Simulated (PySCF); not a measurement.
PySCF input file for B(Me)2(OH)(NH3) (C2H10BNO), SMILES CB(C)O.N (of its parts, which are bonded in the computed structure), neutral, multiplicity 1, PBE0-D3(BJ)/def2-SVP. Geometry: PBE0-D3(BJ)/def2-SVP. The structure was generated by enumeration; whether it is a known compound was not checked. One conformer was computed; it need not be the lowest.

```python
import numpy as np
from pyscf import gto, scf, dft, df
from pyscf.hessian import thermo

mol = gto.M(
    atom='''
    B    -0.14975398    0.04106011    0.08571353
    C    -0.07411448    1.64557506   -0.06788777
    H     0.91764913    2.07672793    0.15836805
    H    -0.78636160    2.11136524    0.63293192
    H    -0.36749277    1.98581629   -1.07745412
    C     0.31505687   -0.55175716    1.51666238
    H     1.32175131   -0.22025008    1.82626259
    H     0.31266857   -1.65858090    1.55673063
    H    -0.37536460   -0.20823131    2.30564727
    O    -1.37232863   -0.50085381   -0.44595818
    H    -1.67379052   -1.24370592    0.08104209
    N     1.02551784   -0.52495493   -1.02907415
    H     1.08922795   -1.54296598   -1.00383761
    H     1.95350581   -0.13371079   -0.86838024
    H     0.71132649   -0.25315758   -1.96134121
    ''',
    basis='def2-SVP',
    charge=0,
    spin=0,
    max_memory=1600,
    verbose=3,
)
mf = dft.RKS(mol, xc='pbe0').density_fit(auxbasis='def2-universal-jkfit')
mf.disp = 'd3bj'
mf.grids.level = 3
mf.conv_tol = 1e-11
mf.max_cycle = 100
mf.kernel()

# [left out here: the lines that compute and print the analytic Hessian (its translational invariance restored by hand, since the grid's response is missing), thermochemistry and intensities]
```

Output:

```
converged SCF energy = -236.688225539817

WARN: DFTD3 does not support analytical Hessian, using finite difference


WARN: Mole.unit (angstrom) is changed to Bohr

Mode                                 0                   1                   2
Irrep
Freq [cm^-1]                      160.5382            196.3572            212.1364
Reduced mass [au]                   1.0185              1.0264              1.0589
Force const [Dyne/A]                0.0155              0.0233              0.0281
Char temp [K]                     230.9787            282.5143            305.2170
Normal mode                   x     y     z       x     y     z       x     y     z
       0   B                -0.00  0.00 -0.01    0.01  0.00  0.00   -0.01 -0.00  0.00
       1   C                -0.01  0.00 -0.01    0.02  0.00 -0.00   -0.02 -0.01 -0.01
       2   H                 0.04 -0.01 -0.22    0.12 -0.04 -0.31    0.07 -0.02 -0.40
       3   H                 0.14  0.02  0.13    0.27  0.04  0.23    0.26  0.02  0.26
       4   H                -0.22 -0.01  0.04   -0.28  0.01  0.09   -0.41 -0.02  0.10
       5   C                 0.01  0.01 -0.00   -0.03 -0.01  0.01   -0.01 -0.02 -0.00
       6   H                -0.06  0.15  0.06   -0.18  0.28  0.21    0.14 -0.32 -0.17
       7   H                 0.17  0.01 -0.04    0.32 -0.01 -0.11   -0.36 -0.01  0.09
       8   H                -0.08 -0.12 -0.03   -0.27 -0.31 -0.07    0.21  0.28  0.06
       9   O                -0.00 -0.01  0.00    0.00  0.01 -0.01   -0.01  0.01 -0.00
      10   H                -0.00  0.00  0.02   -0.02  0.02  0.00    0.06 -0.08 -0.10
      11   N                 0.00 -0.00  0.01   -0.00 -0.01 -0.00    0.04  0.01  0.02
      12   H                -0.38 -0.04 -0.30    0.18  0.01  0.17    0.12  0.02  0.05
      13   H                 0.11 -0.39  0.33   -0.05  0.18 -0.17    0.01  0.08  0.03
      14   H                 0.30  0.40  0.03   -0.16 -0.22 -0.01    0.05 -0.03  0.00
Mode                                 3                   4                   5
Irrep
Freq [cm^-1]                      235.3445            260.4576            293.9525
Reduced mass [au]                   2.3715              2.2511              1.4991
Force const [Dyne/A]                0.0774              0.0900              0.0763
Char temp [K]                     338.6084            374.7405            422.9322
Normal mode                   x     y     z       x     y     z       x     y     z
       0   B                 0.03 -0.01 -0.02    0.00 -0.02  0.03   -0.02 -0.03  0.00
       1   C                 0.04  0.00  0.09    0.08 -0.03 -0.07   -0.00 -0.05  0.05
       2   H                 0.07 -0.05  0.06    0.11 -0.10 -0.09   -0.00 -0.09  0.12
       3   H                 0.11 -0.05  0.20    0.10  0.11 -0.14   -0.01 -0.09  0.08
       4   H                -0.03  0.12  0.15    0.14 -0.11 -0.11    0.03  0.04  0.07
       5   C                -0.04  0.08  0.04   -0.08 -0.03  0.05   -0.00  0.07  0.04
       6   H                -0.02  0.05  0.02   -0.10 -0.08  0.15   -0.04  0.19  0.02
       7   H                -0.13  0.09  0.19   -0.16 -0.02  0.05    0.08  0.08  0.18
       8   H                -0.03  0.25 -0.02   -0.15  0.02 -0.03   -0.06  0.13 -0.04
       9   O                 0.07 -0.09 -0.07   -0.00 -0.04  0.07   -0.04  0.05  0.01
      10   H                -0.11  0.14  0.15    0.08 -0.09  0.06    0.30 -0.41 -0.44
      11   N                -0.07 -0.00 -0.05    0.01  0.10 -0.06    0.04 -0.04 -0.07
      12   H                -0.15 -0.01 -0.08    0.09  0.10 -0.25    0.08 -0.04 -0.14
      13   H                -0.02 -0.07 -0.16   -0.02  0.15 -0.04    0.04 -0.03 -0.07
      14   H                -0.16  0.02 -0.01   -0.06  0.25  0.00    0.02  0.01 -0.05
Mode                                 6                   7                   8
Irrep
Freq [cm^-1]                      321.4976            363.1866            392.2693
Reduced mass [au]                   2.0431              2.3863              1.6105
Force const [Dyne/A]                0.1244              0.1855              0.1460
Char temp [K]                     462.5635            522.5447            564.3882
Normal mode                   x     y     z       x     y     z       x     y     z
       0   B                 0.08  0.04  0.04   -0.00  0.03 -0.07   -0.03  0.07  0.00
       1   C                -0.08  0.04 -0.02   -0.00  0.05  0.04    0.04  0.09 -0.00
       2   H                -0.15  0.24 -0.06   -0.01  0.02  0.13    0.10 -0.07  0.01
       3   H                -0.17 -0.05 -0.05   -0.01 -0.07  0.11    0.11  0.20 -0.00
       4   H                -0.16 -0.08 -0.04    0.00  0.21  0.09    0.12  0.14 -0.01
       5   C                -0.04 -0.05  0.05   -0.06  0.02 -0.08   -0.01 -0.01 -0.05
       6   H                -0.05 -0.17  0.20   -0.08 -0.05  0.05    0.02 -0.09 -0.04
       7   H                -0.15 -0.05 -0.04   -0.14  0.02 -0.11   -0.04 -0.01 -0.18
[...]
       9   O                 0.00  0.00  0.00    0.00  0.00  0.00    0.00  0.00  0.00
      10   H                 0.00  0.00  0.00    0.00 -0.00  0.00    0.00 -0.00 -0.00
      11   N                -0.00  0.00 -0.00    0.00  0.00  0.00    0.00  0.00 -0.00
      12   H                -0.00 -0.00  0.00   -0.00  0.00  0.00    0.00  0.00  0.00
      13   H                -0.00  0.00 -0.00   -0.00 -0.00 -0.00    0.00 -0.00 -0.00
      14   H                 0.00  0.00  0.00    0.00  0.00 -0.00   -0.00  0.00  0.00
Mode                                33                  34                  35
Irrep
Freq [cm^-1]                     3122.5909           3129.6952           3485.4148
Reduced mass [au]                   1.0992              1.0983              1.0270
Force const [Dyne/A]                6.3148              6.3383              7.3505
Char temp [K]                    4492.7130           4502.9345           5014.7359
Normal mode                   x     y     z       x     y     z       x     y     z
       0   B                -0.00  0.00  0.00    0.00 -0.00 -0.00   -0.00  0.00  0.00
       1   C                 0.01 -0.00 -0.02    0.06 -0.01 -0.06   -0.00 -0.00 -0.00
       2   H                -0.02 -0.01 -0.01   -0.25 -0.11 -0.07    0.00  0.00  0.00
       3   H                -0.13  0.08  0.13   -0.54  0.35  0.53    0.00 -0.00 -0.00
       4   H                 0.03 -0.03  0.09    0.09 -0.09  0.25    0.00 -0.00  0.00
       5   C                -0.07  0.02  0.03    0.02 -0.00 -0.01   -0.00 -0.00 -0.00
       6   H                 0.42  0.15  0.14   -0.11 -0.04 -0.04    0.00  0.00  0.00
       7   H                -0.01 -0.11  0.01    0.00  0.02 -0.00    0.00  0.00  0.00
       8   H                 0.49 -0.25 -0.56   -0.12  0.06  0.14    0.00 -0.00 -0.00
       9   O                 0.00  0.00 -0.00   -0.00 -0.00  0.00    0.00 -0.00  0.00
      10   H                -0.00  0.00  0.00    0.00  0.00 -0.00   -0.00  0.00 -0.00
      11   N                 0.00 -0.00 -0.00   -0.00  0.00  0.00   -0.02  0.01  0.03
      12   H                -0.00  0.00 -0.00    0.00 -0.00  0.00    0.02 -0.58  0.03
      13   H                -0.00  0.00 -0.00   -0.00  0.00  0.00    0.50  0.23  0.11
      14   H                 0.00  0.00  0.00   -0.00  0.00  0.00   -0.19  0.17 -0.52
Mode                                36                  37                  38
Irrep
Freq [cm^-1]                     3620.2866           3630.1470           3935.1418
Reduced mass [au]                   1.0931              1.0936              1.0663
Force const [Dyne/A]                8.4414              8.4913              9.7287
Char temp [K]                    5208.7863           5222.9733           5661.7929
Normal mode                   x     y     z       x     y     z       x     y     z
       0   B                 0.00  0.00 -0.00   -0.00 -0.00 -0.00    0.00 -0.00  0.00
       1   C                -0.00 -0.00  0.00    0.00  0.00 -0.00   -0.00  0.00 -0.00
       2   H                 0.00  0.00  0.00   -0.00  0.00 -0.00    0.00 -0.00 -0.00
       3   H                 0.00  0.00 -0.00   -0.00 -0.00  0.00    0.00 -0.00 -0.00
       4   H                -0.00 -0.00 -0.00   -0.00 -0.00  0.00    0.00  0.00  0.00
       5   C                 0.00 -0.00  0.00    0.00  0.00  0.00    0.00  0.00 -0.00
       6   H                -0.00 -0.00  0.00    0.00 -0.00  0.00    0.00 -0.00  0.00
       7   H                 0.00  0.00  0.00   -0.00 -0.00 -0.00   -0.00 -0.00 -0.00
       8   H                -0.00  0.00 -0.00   -0.00  0.00  0.00   -0.00  0.00 -0.00
       9   O                -0.00 -0.00  0.00    0.00  0.00  0.00   -0.02 -0.05  0.03
      10   H                -0.00 -0.00 -0.00   -0.00 -0.00  0.00    0.32  0.75 -0.52
      11   N                -0.02  0.06 -0.04   -0.06 -0.04 -0.03    0.00 -0.00 -0.00
      12   H                 0.04 -0.68  0.02   -0.03  0.37 -0.02   -0.00  0.00  0.00
      13   H                -0.01  0.00 -0.01    0.71  0.30  0.13    0.00  0.00 -0.00
      14   H                 0.21 -0.17  0.61    0.11 -0.11  0.35    0.00 -0.00  0.00
temperature 298.1500 [K]
pressure 101325.00 [Pa]
Rotational constants [GHz] 4.20980 4.09907 3.91778
Symmetry number 1
Zero-point energy (ZPE) 0.13204 [Eh]   346660.867 [J/mol]
                           tot       elec      trans        rot        vib
Entropy [J/mol/K]       345.165      0.000    162.579    108.645     73.942
Cv [J/mol/K]            121.572      0.000     12.472     12.472     96.629
Cp [J/mol/K]            129.887      0.000     20.786     12.472     96.629
Internal energy [J/mol]                      3718.434   3718.434 360187.588
Internal energy [Eh]   -236.54820  -236.68823
Enthalpy [J/mol]                             6197.391   3718.434 360187.588
Enthalpy [Eh]          -236.54726
Gibbs free energy [J/mol]                  -42275.404 -28674.029 338141.817
Gibbs free energy [Eh] -236.58646
static polarisability / bohr^3: [[46.553  0.183 -1.096]
 [ 0.178 50.09  -1.364]
 [-1.098 -1.365 48.034]]
largest difference of analytic and finite-field dipole derivatives / e: 0.0009348604018912798
mode   freq/cm-1   IR/(km/mol)   Raman/(A^4/amu)   depolarisation
   1      160.54         0.239             0.025            0.701
   2      196.36         0.205             0.013            0.637
   3      212.14         1.502             0.121            0.657
   4      235.34         9.127             0.286            0.689
   5      260.46         7.662             0.373            0.745
   6      293.95        42.982             0.681            0.691
   7      321.50         7.839             0.246            0.062
   8      363.19         6.847             0.486            0.741
   9      392.27        11.151             1.272            0.750
  10      482.44        54.142             1.450            0.583
  11      684.52         6.055             3.242            0.346
  12      688.39         4.824             4.787            0.187
  13      778.27         1.011             2.271            0.714
  14      786.25        19.982             2.991            0.418
  15      833.88         7.342             2.371            0.701
  16      863.35         4.979             2.407            0.697
  17      952.15       141.594             1.933            0.720
  18      990.79        98.983             3.628            0.453
  19     1192.26       187.276             1.525            0.673
  20     1210.53        53.135             3.770            0.507
  21     1241.97       177.949             7.035            0.222
  22     1318.53        59.400             0.837            0.426
  23     1324.10       100.291             0.307            0.370
  24     1434.95         0.419            21.554            0.750
  25     1446.05         0.190            11.033            0.743
  26     1451.35         0.868             5.879            0.750
  27     1458.17         0.435            22.008            0.750
  28     1608.63        19.650             6.372            0.749
  29     1618.57        25.098             6.176            0.733
  30     3011.22        35.468           104.045            0.051
  31     3023.63        15.319           173.042            0.009
  32     3093.82        39.284            75.468            0.654
  33     3104.31        47.177            81.958            0.741
  34     3122.59        15.899            52.933            0.725
  35     3129.70        33.413           112.482            0.690
  36     3485.41         5.674           122.398            0.003
  37     3620.29        30.837            60.310            0.744
  38     3630.15        30.385            49.886            0.746
  39     3935.14        26.894            94.525            0.235
max |gradient| / (hartree/bohr): 9.04570256916902e-05
APT charges: [ 1.0939 -0.2469 -0.0344 -0.0032 -0.038  -0.2429 -0.0221 -0.0553 -0.003
 -0.7895  0.2417 -0.4528  0.1744  0.1869  0.1912]
```

The calculation finished and met its thresholds.

Cost: around 5 core-minutes (rough).
